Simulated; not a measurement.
A set of 12 reactions (substitution), with CCSD(T)/CBS values in kJ/mol:

```csv
reaction,ΔE
`[CH3][GeH]([F])[Br]` + `CB(F)[SeH]` → `C[Se]B(C)F` + `[F][GeH2][Br]`,56.0
`CBBC` + `OB(S)Cl` → `CSB(O)Cl` + `BBC`,50.8
`C[SiH](N)[CH2][AlH2]` + NH₃ → `C[SiH](N)CN` + `[AlH3]`,109.7
`FC=C(F)F` + HI → `F/C=C(/F)I` + H–F,-27.1
`CNCF` + H₂S → `CNCS` + H–F,1.3
`C[SiH](O)I` + `C[O][SnH2][SeH]` → `C[O][SnH2][Se]C` + `O[SiH2]I`,62.1
`C/C([SiH3])=C\N` + H–F → `C/C([SiH3])=C\F` + NH₃,31.8
`CCCCCl` + `[OH][GeH]([OH])[OH]` → `C[O][GeH]([OH])[OH]` + `CCCCl`,58.0
`CBBC` + `OBS` → `CSBO` + `BBC`,57.0
`C[SiH](Cl)N=C=O` + `CB(O)[SeH]` → `COB(C)[SeH]` + `O=C=N[SiH2]Cl`,102.2
`[CH3][Al]([F])[CH2][SiH3]` + `ClB[SeH]` → `C[Se]BCl` + `[F][AlH][CH2][SiH3]`,48.3
`[CH3][In]([OH])[F]` + `OBS` → `COBS` + `[OH][InH][F]`,85.9
```

Calculated with an electronic-structure code (gas phase, PBE0-D4/def2-TZVP geometries, no zero-point term in ΔE). CCSD(T)/CBS is the MP2 limit (def2-TZVPP, def2-QZVPP) plus CCSD(T) − MP2 in def2-TZVPP, frozen cores. This one scheme is used for every species. Double bonds are as drawn, so ΔE can hold a change between cis and trans. Functionals use def2-TZVPP. B3LYP here is the variant with VWN-RPA as its local correlation; programs differ in this. Elements past krypton have def2 core potentials. For Br, Ge, I, In, Se, Sn outer-core shells are correlated without core-valence functions, which leaves a few kJ/mol of doubt a bond. Scalar relativity is left out up to krypton. Each species was taken in one conformer, which may not be the lowest.

Problem. Give the mean, mean absolute and largest difference (level minus CCSD(T)/CBS, kJ/mol) for: PBE-D4, r2SCAN-D4, B3LYP-D4, ωB97M-V, PBE, PBE0, B3LYP, HF/def2-TZVPP, SCS-MP2/def2-TZVPP, CCSD/def2-TZVPP, CCSD(T)/def2-TZVPP, MP2/def2-QZVPP, SCS-MP2/def2-QZVPP, HF/CBS(def2). (An estimate is asked.)

Solution. The program gave:
```csv
level,mean,mean absolute,largest
PBE-D4,0.1,3.9,11.7
r2SCAN-D4,3.0,5.8,19.1
B3LYP-D4,-1.2,6.1,15.0
ωB97M-V,1.6,5.6,18.5
PBE,0.7,5.3,17.0
PBE0,2.1,5.3,20.5
B3LYP,0.0,8.4,23.8
HF/def2-TZVPP,-1.3,13.1,42.9
SCS-MP2/def2-TZVPP,-1.9,3.2,-5.4
CCSD/def2-TZVPP,0.5,4.4,15.2
CCSD(T)/def2-TZVPP,0.0,3.3,9.8
MP2/def2-QZVPP,0.8,4.5,-10.6
SCS-MP2/def2-QZVPP,-1.9,2.1,-4.4
HF/CBS(def2),-1.7,13.3,42.3
```

The largest T1 diagnostic in the set is 0.017, for `[OH][InH][F]` (customary mark 0.02).

CCSD(T)/CBS is a level of theory with its own doubt, and the functionals carry their triple-zeta basis error, so these figures describe this set and don't rank the functionals.

Wall times of runs on species here (2 to 15 atoms): PBE-D4/def2-TZVPP single point (42 runs), 0.2 to 12 s each on 2 to 4 threads, plus one NVIDIA H100 GPU for one of the runs; r2SCAN-D4/def2-TZVPP single point (42 runs), 0.45 to 20 s each on 2 to 4 threads, plus one NVIDIA H100 GPU for one of the runs; MP2/def2-QZVPP single point (35 runs), 4.2 to 51 s each on 2 to 4 threads, plus one NVIDIA H100 GPU for 2 of the runs; PBE0-D4/def2-TZVP vibrational analysis (33 runs), 1.2 s to 7.6 min each on 2 to 4 threads. They ran on various AMD EPYC, Arm Neoverse and Intel Xeon processors (where recorded). Some hosts and some GPUs were shared, and the program was a development build.
